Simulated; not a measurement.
C2H5OS (SMILES [CH2]S(C)=O), doublet, geometry from GFN2-xTB; the program with CCSD/3-21G.

Starting point, a job that works:

The program was given this input:
Input:
```yaml
crystal:
  periodic: [false, false, false]
  atoms:
    - {symbol: C, position_ang: [1.16525674, -0.54297502, 0.90922291]}
    - {symbol: S, position_ang: [0.14934259, -0.10289399, -0.41483636]}
    - {symbol: C, position_ang: [-1.50488595, -0.46057734, 0.37933940]}
    - {symbol: O, position_ang: [0.22105396, 1.34343173, -0.60477129]}
    - {symbol: H, position_ang: [1.27605910, -1.59816656, 1.08077406]}
    - {symbol: H, position_ang: [2.01109037, 0.08626435, 1.11641323]}
    - {symbol: H, position_ang: [-1.61679546, 0.18611660, 1.24121374]}
    - {symbol: H, position_ang: [-1.51950128, -1.50492909, 0.66386570]}
    - {symbol: H, position_ang: [-2.27099045, -0.24912121, -0.35808836]}
basis:
  gaussian:
    orbitals: 3-21G.json
magnetization: {spin_polarized: true, initial_magnetization: 1}
correlation: {method: ccsd}
```
The basis file holds 3-21G in the JSON format of the Basis Set Exchange.

It converges to -548.39144 Eh.

Edit:
```diff
     orbitals: 3-21G.json
+total_charge: 1
 magnetization: {spin_polarized: true, initial_magnetization: 1}
```

### Question
What does the program do after this edit?

### Answer
The charge was typed as 1. The program stops before any SCF cycle: `Error: a molecule whose nuclei and cores have a total charge of 41 cannot have a net charge of 1 together with 1 unpaired electrons`.

Edit:
```diff
 crystal:
-  periodic: [false, false, false]
+  periodic: [true, true, true]
   atoms:
```

### Question
Predict the outcome of the edited job.

### Answer
periodic was left true beside a Gaussian basis. The program stops before any SCF cycle: `Error: YAML parse error: error: line 2 column 3: crystal: missing field 'lattice' (a structure is typed as 'lattice' and 'atoms', a molecule's as 'atoms' in Å alone, or read from a run's directory, 'checkpoint')`.

Edit:
```diff
 crystal:
-  periodic: [false, false, false]
   atoms:
```

### Question
What happens when this is run?

### Answer
periodic was left out. The program stops before any SCF cycle: `Error: YAML parse error: error: line 2 column 3: crystal: missing field 'lattice' (a structure is typed as 'lattice' and 'atoms', a molecule's as 'atoms' in Å alone, or read from a run's directory, 'checkpoint')`.
